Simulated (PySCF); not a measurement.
PySCF input for Ga(H)(Br)(OH) (BrGaH₂O), SMILES [GaH]([OH])[Br], B3LYP/def2-TZVPD. Geometry optimised at TPSSh-D3(BJ)/def2-SVP. One conformer was computed; it need not be the lowest.

```python
import numpy as np
from pyscf import gto, scf, dft, lo
from pyscf.data import radii
from pyscf.prop.polarizability import rks as pol

mol = gto.M(
    atom='''
    Ga   -0.38379294   -0.88389929    0.00000000
    H    -1.85097288   -1.39526832   -0.00000001
    Br    0.12348202    1.34300919   -0.00000000
    O     1.06971074   -1.91781760   -0.00000000
    H     0.86899754   -2.86663475   -0.00000000
    ''',
    basis='def2-TZVPD',
    charge=0,
    spin=0,
    symmetry=True,
    max_memory=1600,
    verbose=4,
)
mf = dft.RKS(mol, xc='b3lyp').density_fit(auxbasis='def2-universal-jkfit')
mf.grids.level = 3
mf.conv_tol = 1e-10
mf.max_cycle = 100
mf.kernel()
mf.analyze()

# [left out here: the lines that compute and print the populations, bond orders and multipoles]
```

Program output:

```
PySCF version 2.14.0

[INPUT] verbose = 4
[INPUT] num. atoms = 5
[INPUT] num. electrons = 76
[INPUT] charge = 0
[INPUT] spin (= nelec alpha-beta = 2S) = 0
[INPUT] symmetry True subgroup None
[INPUT] Mole.unit = angstrom
[INPUT] Symbol           X                Y                Z      unit          X                Y                Z       unit  Magmom
[INPUT]  1 Ga    -0.383792940000  -0.883899290000   0.000000000000 AA   -0.725263545142  -1.670327579798   0.000000000000 Bohr   0.0
[INPUT]  2 H     -1.850972880000  -1.395268320000  -0.000000010000 AA   -3.497831807197  -2.636674995082  -0.000000018897 Bohr   0.0
[INPUT]  3 Br     0.123482020000   1.343009190000   0.000000000000 AA    0.233347199108   2.537919551874   0.000000000000 Bohr   0.0
[INPUT]  4 O      1.069710740000  -1.917817600000   0.000000000000 AA    2.021460331106  -3.624150020871   0.000000000000 Bohr   0.0
[INPUT]  5 H      0.868997540000  -2.866634750000   0.000000000000 AA    1.642167353521  -5.417154576661   0.000000000000 Bohr   0.0

nuclear repulsion = 401.934900035682
point group symmetry = Cs
symmetry origin: [ 3.48107442e-09 -5.22161149e-09 -2.48648174e-10]
symmetry axis x: [ 1.00000000e+00 -1.77529162e-09  1.00403257e-09]
symmetry axis y: [-1.77529162e-09 -1.00000000e+00 -1.09918396e-10]
symmetry axis z: [-1.00403257e-09 -1.09918392e-10  1.00000000e+00]
num. orbitals of irrep A' = 115
num. orbitals of irrep A" = 54
number of shells = 61
number of NR pGTOs = 295
number of NR cGTOs = 169
basis = def2-TZVPD
ecp = {}


[settings echo left out]
init E= -4574.16416237778
HOMO (A') = -0.325613714088804  LUMO (A') = -0.0717667381730394  gap/eV = 6.90753
cycle= 1 E= -4575.43743053642  delta_E= -1.27  |g|=  1.2  |ddm|= 1.98
HOMO (A") = -0.173215077369602  LUMO (A") = -0.0530260026568978  gap/eV = 3.27051
cycle= 2 E= -4574.28446600822  delta_E= 1.15  |g|= 2.64  |ddm|= 2.41
HOMO (A') = -0.278332274713001  LUMO (A") = -0.0615994292493847  gap/eV = 5.89760
cycle= 3 E= -4575.59950597308  delta_E= -1.32  |g|= 0.445  |ddm|= 1.99
HOMO (A') = -0.297952063862696  LUMO (A") = -0.0547050369002751  gap/eV = 6.61909
cycle= 4 E= -4575.63252574187  delta_E= -0.033  |g|= 0.155  |ddm|= 0.379
HOMO (A') = -0.300512413088605  LUMO (A") = -0.0609708395518016  gap/eV = 6.51826
cycle= 5 E= -4575.63500147875  delta_E= -0.00248  |g|= 0.0349  |ddm|= 0.0983
HOMO (A') = -0.299299316197574  LUMO (A") = -0.0583272952563734  gap/eV = 6.55718
cycle= 6 E= -4575.63514909567  delta_E= -0.000148  |g|= 0.00914  |ddm|= 0.0264
HOMO (A') = -0.298322479147572  LUMO (A") = -0.0584284149216003  gap/eV = 6.52785
cycle= 7 E= -4575.63516644036  delta_E= -1.73e-05  |g|= 0.00272  |ddm|= 0.00863
HOMO (A') = -0.29872010459609  LUMO (A") = -0.0583464660161574  gap/eV = 6.54090
cycle= 8 E= -4575.63516842792  delta_E= -1.99e-06  |g|= 0.000378  |ddm|= 0.00292
HOMO (A') = -0.298652892727043  LUMO (A") = -0.0583560156923566  gap/eV = 6.53881
cycle= 9 E= -4575.63516846488  delta_E= -3.7e-08  |g|= 0.000119  |ddm|= 0.000483
HOMO (A') = -0.298668102907269  LUMO (A") = -0.0583640513231636  gap/eV = 6.53901
cycle= 10 E= -4575.63516846834  delta_E= -3.46e-09  |g|= 2.39e-05  |ddm|= 0.000116
HOMO (A') = -0.298667330486728  LUMO (A") = -0.0583610411758935  gap/eV = 6.53907
cycle= 11 E= -4575.6351684685  delta_E= -1.6e-10  |g|= 5.95e-06  |ddm|= 2.47e-05
HOMO (A') = -0.298667391359184  LUMO (A") = -0.0583613657844237  gap/eV = 6.53906
cycle= 12 E= -4575.63516846851  delta_E= -9.09e-12  |g|= 1.43e-06  |ddm|= 9.25e-06
HOMO (A') = -0.298667506691982  LUMO (A") = -0.058361446238373  gap/eV = 6.53906
Extra cycle  E= -4575.63516846849  delta_E= 1.64e-11  |g|= 1.92e-06  |ddm|= 2.48e-06
converged SCF energy = -4575.63516846849
**** SCF Summaries ****
Total Energy =                       -4575.635168468489610
Nuclear Repulsion Energy =             401.934900035682233
One-electron Energy =                -7173.423836131103599
Two-electron Energy =                 2195.853767626932040
Two-electron Coulomb Energy =         2371.700514670170833
DFT Exchange-Correlation Energy =     -175.846747043238736
HOMO-LUMO gap [eV] =                     6.539060973948623
Wave-function symmetry = A'
occupancy for each irrep:     A'   A"
                              28   10
**** MO energy ****
MO #1 (A' #1), energy= -482.852434898307 occ= 2
MO #2 (A' #2), energy= -372.591967801945 occ= 2
MO #3 (A' #3), energy= -62.5001934825347 occ= 2
MO #4 (A' #4), energy= -56.3152928234668 occ= 2
MO #5 (A" #1), energy= -56.3136146230138 occ= 2
MO #6 (A' #5), energy= -56.3132145764689 occ= 2
MO #7 (A' #6), energy= -45.9534656911959 occ= 2
MO #8 (A" #2), energy= -40.7079374135419 occ= 2
MO #9 (A' #7), energy= -40.7042856232081 occ= 2
MO #10 (A' #8), energy= -40.7029967296785 occ= 2
MO #11 (A' #9), energy= -19.1386512398426 occ= 2
MO #12 (A' #10), energy= -8.69050232490122 occ= 2
MO #13 (A' #11), energy= -6.5167269685541 occ= 2
MO #14 (A" #3), energy= -6.51122582173393 occ= 2
MO #15 (A' #12), energy= -6.50998177148983 occ= 2
[...]
MO #154 (A' #105), energy= 4.44362405193348 occ= 0
MO #155 (A" #50), energy= 5.1317390710423 occ= 0
MO #156 (A' #106), energy= 5.16230682748871 occ= 0
MO #157 (A' #107), energy= 5.20545222890044 occ= 0
MO #158 (A" #51), energy= 5.26250759050421 occ= 0
MO #159 (A" #52), energy= 5.41505460097489 occ= 0
MO #160 (A' #108), energy= 5.44198116267444 occ= 0
MO #161 (A' #109), energy= 5.4982057829307 occ= 0
MO #162 (A' #110), energy= 6.21547528641936 occ= 0
MO #163 (A" #53), energy= 6.44625460980398 occ= 0
MO #164 (A" #54), energy= 6.52740092140058 occ= 0
MO #165 (A' #111), energy= 6.5582642700105 occ= 0
MO #166 (A' #112), energy= 6.84619278973184 occ= 0
MO #167 (A' #113), energy= 7.05639715915382 occ= 0
MO #168 (A' #114), energy= 7.5734587818941 occ= 0
MO #169 (A' #115), energy= 43.6925758465988 occ= 0
 ** Mulliken pop on meta-lowdin orthogonal AOs  **
 ** Mulliken pop  **
pop of  0 Ga 1s           1.99997
pop of  0 Ga 2s           1.99961
pop of  0 Ga 3s           1.99670
pop of  0 Ga 4s           0.96967
pop of  0 Ga 5s           0.00866
pop of  0 Ga 6s           0.00077
pop of  0 Ga 7s           0.00080
pop of  0 Ga 2px          1.99996
pop of  0 Ga 2py          1.99996
pop of  0 Ga 2pz          1.99996
pop of  0 Ga 3px          1.99985
pop of  0 Ga 3py          1.99982
pop of  0 Ga 3pz          1.99983
pop of  0 Ga 4px          0.59245
pop of  0 Ga 4py          0.44307
pop of  0 Ga 4pz          0.25682
pop of  0 Ga 5px          0.01204
pop of  0 Ga 5py          0.01152
pop of  0 Ga 5pz          0.00196
pop of  0 Ga 6px          0.00026
pop of  0 Ga 6py          0.00027
pop of  0 Ga 6pz          0.00012
pop of  0 Ga 3dxy         1.99770
pop of  0 Ga 3dyz         1.99924
pop of  0 Ga 3dz^2        1.99736
pop of  0 Ga 3dxz         1.99926
pop of  0 Ga 3dx2-y2      1.99825
pop of  0 Ga 4dxy         0.00316
pop of  0 Ga 4dyz         0.00328
pop of  0 Ga 4dz^2        0.00095
pop of  0 Ga 4dxz         0.00193
pop of  0 Ga 4dx2-y2      0.00332
pop of  0 Ga 5dxy         0.00134
pop of  0 Ga 5dyz         0.00256
pop of  0 Ga 5dz^2        0.00050
pop of  0 Ga 5dxz         0.00138
pop of  0 Ga 5dx2-y2      0.00125
pop of  0 Ga 6dxy         0.00036
pop of  0 Ga 6dyz         0.00006
pop of  0 Ga 6dz^2        0.00016
pop of  0 Ga 6dxz         0.00006
pop of  0 Ga 6dx2-y2      0.00057
pop of  0 Ga 7dxy         0.00031
pop of  0 Ga 7dyz         0.00010
pop of  0 Ga 7dz^2        0.00015
pop of  0 Ga 7dxz         0.00006
pop of  0 Ga 7dx2-y2      0.00009
pop of  0 Ga 4f-3         0.00136
pop of  0 Ga 4f-2         0.00051
pop of  0 Ga 4f-1         0.00049
pop of  0 Ga 4f+0         0.00076
pop of  0 Ga 4f+1         0.00027
pop of  0 Ga 4f+2         0.00029
pop of  0 Ga 4f+3         0.00126
pop of  1 H 1s            1.06213
pop of  1 H 2s            0.00262
pop of  1 H 3s            0.00064
pop of  1 H 2px           0.00228
pop of  1 H 2py           0.00045
pop of  1 H 2pz           0.00017
pop of  1 H 3px           0.00040
pop of  1 H 3py           0.00071
pop of  1 H 3pz           0.00030
pop of  2 Br 1s           1.99997
pop of  2 Br 2s           1.99927
pop of  2 Br 3s           1.99889
pop of  2 Br 4s           1.89304
pop of  2 Br 5s           0.00267
pop of  2 Br 6s           0.00189
pop of  2 Br 7s           0.00078
pop of  2 Br 2px          1.99998
pop of  2 Br 2py          1.99998
pop of  2 Br 2pz          1.99998
pop of  2 Br 3px          1.99977
pop of  2 Br 3py          1.99970
pop of  2 Br 3pz          1.99976
pop of  2 Br 4px          1.91481
pop of  2 Br 4py          1.54261
pop of  2 Br 4pz          1.87728
pop of  2 Br 5px          0.00227
pop of  2 Br 5py          0.00175
pop of  2 Br 5pz          0.00078
pop of  2 Br 6px          0.00041
pop of  2 Br 6py          0.00046
pop of  2 Br 6pz          0.00024
pop of  2 Br 7px          0.00021
pop of  2 Br 7py          0.00028
pop of  2 Br 7pz          0.00026
pop of  2 Br 3dxy         1.99992
pop of  2 Br 3dyz         1.99992
pop of  2 Br 3dz^2        1.99993
pop of  2 Br 3dxz         1.99994
pop of  2 Br 3dx2-y2      1.99992
pop of  2 Br 4dxy         0.00231
pop of  2 Br 4dyz         0.00237
pop of  2 Br 4dz^2        0.00169
pop of  2 Br 4dxz         0.00027
pop of  2 Br 4dx2-y2      0.00512
pop of  2 Br 5dxy         0.00033
pop of  2 Br 5dyz         0.00013
pop of  2 Br 5dz^2        0.00015
pop of  2 Br 5dxz         0.00007
pop of  2 Br 5dx2-y2      0.00041
pop of  2 Br 6dxy         0.00028
pop of  2 Br 6dyz         0.00010
pop of  2 Br 6dz^2        0.00006
pop of  2 Br 6dxz         0.00004
pop of  2 Br 6dx2-y2      0.00011
pop of  2 Br 7dxy         0.00015
pop of  2 Br 7dyz         0.00012
pop of  2 Br 7dz^2        0.00001
pop of  2 Br 7dxz         0.00002
pop of  2 Br 7dx2-y2      0.00005
pop of  2 Br 4f-3         0.00044
pop of  2 Br 4f-2         0.00005
pop of  2 Br 4f-1         0.00023
pop of  2 Br 4f+0         0.00009
pop of  2 Br 4f+1         0.00002
pop of  2 Br 4f+2         0.00016
pop of  2 Br 4f+3         0.00034
pop of  3 O 1s            1.99995
pop of  3 O 2s            1.66885
pop of  3 O 3s            0.00312
pop of  3 O 4s            0.00124
pop of  3 O 5s            0.00080
pop of  3 O 6s            0.00023
pop of  3 O 2px           1.74940
pop of  3 O 2py           1.41353
pop of  3 O 2pz           1.83682
pop of  3 O 3px           0.00422
pop of  3 O 3py           0.00345
pop of  3 O 3pz           0.00374
pop of  3 O 4px           0.00079
pop of  3 O 4py           0.00069
pop of  3 O 4pz           0.00062
pop of  3 O 5px           0.00101
pop of  3 O 5py           0.00036
pop of  3 O 5pz           0.00137
pop of  3 O 3dxy          0.00301
pop of  3 O 3dyz          0.00049
pop of  3 O 3dz^2         0.00240
pop of  3 O 3dxz          0.00206
pop of  3 O 3dx2-y2       0.00248
pop of  3 O 4dxy          0.00054
pop of  3 O 4dyz          0.00023
pop of  3 O 4dz^2         0.00053
pop of  3 O 4dxz          0.00041
pop of  3 O 4dx2-y2       0.00025
pop of  3 O 5dxy          0.00019
pop of  3 O 5dyz          0.00021
pop of  3 O 5dz^2         0.00023
pop of  3 O 5dxz          0.00002
pop of  3 O 5dx2-y2       0.00053
pop of  3 O 4f-3          0.00026
pop of  3 O 4f-2          0.00001
pop of  3 O 4f-1          0.00022
pop of  3 O 4f+0          0.00009
pop of  3 O 4f+1          0.00008
pop of  3 O 4f+2          0.00002
pop of  3 O 4f+3          0.00013
pop of  4 H 1s            0.64205
pop of  4 H 2s            0.00569
pop of  4 H 3s            0.00515
pop of  4 H 2px           0.00271
pop of  4 H 2py           0.00102
pop of  4 H 2pz           0.00339
pop of  4 H 3px           0.00089
pop of  4 H 3py           0.00030
pop of  4 H 3pz           0.00028
 [note: PySCF takes these on meta-Lowdin orbitals]
 ** Mulliken atomic charges  **
charge of    0Ga =      0.68759
charge of    1H =     -0.06971
charge of    2Br =     -0.25182
charge of    3O =     -0.70458
charge of    4H =      0.33852
Dipole moment(X, Y, Z, Debye): -1.68540, -2.22238,  0.00000
Mulliken charges [ 0.6087 -0.1587 -0.2839 -0.4453  0.2792] spin [0. 0. 0. 0. 0.]
lowdin charges [ 0.2117 -0.0893  0.1883 -0.3118  0.0011] spin [0. 0. 0. 0. 0.]
meta_lowdin charges [ 0.6876 -0.0697 -0.2518 -0.7046  0.3385] spin [0. 0. 0. 0. 0.]
IAO charges [ 0.7778 -0.141  -0.2435 -0.753   0.3597] spin [0. 0. 0. 0. 0.]
bond order Ga1-H2: Mayer 0.883, Wiberg (Lowdin) 0.847
bond order Ga1-Br3: Mayer 1.062, Wiberg (Lowdin) 1.940
bond order H2-Br3: Mayer 0.064, Wiberg (Lowdin) 0.183
bond order Ga1-O4: Mayer 1.113, Wiberg (Lowdin) 1.561
bond order H2-O4: Mayer 0.062, Wiberg (Lowdin) 0.171
bond order Br3-O4: Mayer -0.006, Wiberg (Lowdin) 0.260
bond order Ga1-H5: Mayer 0.034, Wiberg (Lowdin) 0.167
bond order O4-H5: Mayer 0.918, Wiberg (Lowdin) 1.322
dipole / D [-1.6854 -2.2224  0.    ] traceless quadrupole (Buckingham) / D A [[-6.5341  3.0557 -0.    ]
 [ 3.0557  5.3964 -0.    ]
 [-0.     -0.      1.1377]]
ESP charges [ 0.6778 -0.1543 -0.2327 -0.6571  0.3662]
Isotropic polarizability 56.0377108617
Polarizability anisotropy 22.5943225093
 [note: both in bohr^3; PySCF takes this anisotropy from the diagonal elements only (xx 54.77, yy 69.67, zz 43.67) and leaves out xy = 2.37, so it is slightly below the rotation-invariant value]
```

Self-consistency was reached.
